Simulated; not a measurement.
Results of a calculation; reference values are marked as such.
All-electron atom: Ts in [Rn] 5f14 6d10 7s2 7p5 (a chosen configuration; the ground configuration is not known).

Code: a radial shooting solver on a logarithmic mesh with Libxc functionals. Model: scalar-relativistic Kohn-Sham, PBE, spin-polarised, spherical densities, point nucleus; open shells are filled with parallel spins first (spin-orbit coupling, left out, can overturn this in heavy ions).

Energy parts (hartree):
| part | energy |
|---|---|
| total | -53184.9606 |
| kinetic | 76204.4930 |
| electron-nucleus | -147125.0354 |
| Hartree | 18483.6617 |
| exchange-correlation | -748.0799 |

Orbitals (lengths in bohr, moments of r in powers of bohr; r(max) is where P^2 peaks):
| orbital | occ. | eigenvalue (hartree) | <1/r> | r(max) | <r^2> |
|---|---|---|---|---|---|
| 1s up | 1 | -8094.521 | 222.6 | 0.004490 | 0.0001160 |
| 1s down | 1 | -8094.520 | 222.6 | 0.004490 | 0.0001160 |
| 2s up | 1 | -1689.261 | 52.08 | 0.03082 | 0.001682 |
| 2s down | 1 | -1689.261 | 52.08 | 0.03082 | 0.001682 |
| 2p up | 3 | -1205.591 | 33.36 | 0.02997 | 0.001901 |
| 2p down | 3 | -1205.590 | 33.36 | 0.02997 | 0.001901 |
| 3s up | 1 | -457.5090 | 18.04 | 0.09057 | 0.01113 |
| 3s down | 1 | -457.5087 | 18.04 | 0.09057 | 0.01113 |
| 3p up | 3 | -329.7299 | 13.09 | 0.1018 | 0.01423 |
| 3p down | 3 | -329.7297 | 13.09 | 0.1018 | 0.01423 |
| 3d up | 5 | -263.0414 | 11.66 | 0.08484 | 0.01229 |
| 3d down | 5 | -263.0412 | 11.66 | 0.08484 | 0.01229 |
| 4s up | 1 | -134.0864 | 7.781 | 0.2017 | 0.04979 |
| 4s down | 1 | -134.0861 | 7.781 | 0.2017 | 0.04979 |
| 4p up | 3 | -93.01574 | 5.984 | 0.2319 | 0.06632 |
| 4p down | 3 | -93.01543 | 5.984 | 0.2319 | 0.06632 |
| 4d up | 5 | -67.70345 | 5.321 | 0.2352 | 0.07176 |
| 4d down | 5 | -67.70313 | 5.321 | 0.2352 | 0.07176 |
| 4f up | 7 | -45.10883 | 4.943 | 0.1974 | 0.06412 |
| 4f down | 7 | -45.10852 | 4.943 | 0.1974 | 0.06412 |
| 5s up | 1 | -36.76363 | 3.683 | 0.4001 | 0.1890 |
| 5s down | 1 | -36.76304 | 3.683 | 0.4001 | 0.1890 |
| 5p up | 3 | -22.99041 | 2.890 | 0.4685 | 0.2643 |
| 5p down | 3 | -22.98988 | 2.890 | 0.4685 | 0.2643 |
| 5d up | 5 | -13.60308 | 2.476 | 0.5138 | 0.3348 |
| 5d down | 5 | -13.60242 | 2.476 | 0.5138 | 0.3348 |
| 6s up | 1 | -7.72092 | 1.719 | 0.7770 | 0.7385 |
| 6s down | 1 | -7.71942 | 1.719 | 0.7770 | 0.7385 |
| 5f up | 7 | -5.13824 | 2.066 | 0.5556 | 0.4512 |
| 5f down | 7 | -5.13734 | 2.066 | 0.5556 | 0.4511 |
| 6p up | 3 | -3.78044 | 1.297 | 0.9543 | 1.172 |
| 6p down | 3 | -3.77914 | 1.297 | 0.9544 | 1.172 |
| 6d up | 5 | -1.14301 | 0.9596 | 1.180 | 2.075 |
| 6d down | 5 | -1.13882 | 0.9619 | 1.180 | 2.062 |
| 7s up | 1 | -0.93418 | 0.7014 | 1.660 | 3.843 |
| 7s down | 1 | -0.92117 | 0.7050 | 1.655 | 3.812 |
| 7p up | 3 | -0.23470 | 0.4421 | 2.378 | 9.268 |
| 7p down | 2 | -0.21482 | 0.4403 | 2.372 | 9.449 |

The highest occupied level is 7p down at -5.846 eV. Spin moment in Bohr magnetons: 1.

Time and hardware: the run behind this needed 0.47 s of wall time on one thread (processor not recorded).
